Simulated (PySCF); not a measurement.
C2H7N2, SMILES [NH]CCN (connectivity only; charge and spin as stated), charge -1, multiplicity 1.

Geometry: PBE-D3(BJ)/def2-SVPD. The spin state was assumed, not searched. The isomer is the one that the SMILES or the coordinates give; other isomers of the formula were not compared. The values are those of a single conformer.

These are PBE/def2-SVPD (PySCF) values and carry that method's errors.

The molecule is in vacuum. A positive occupied level means that this level leaves the electron formally unbound; only the finite basis holds it.

Problem. Estimate the frontier levels, gap, dipole moment and polarisability. (The exact figures need the calculation; the answer reports its results.)

Solution. 
highest occupied level: 2.34 eV
lowest empty level: 3.87 eV
orbital gap: 1.54 eV
dipole moment about the centre of nuclear charge: 6.09 D
mean static polarisability: 76.0 bohr³ (11.27 Å³)
polarisability, principal values: 59.1, 76.6, 92.4 bohr³
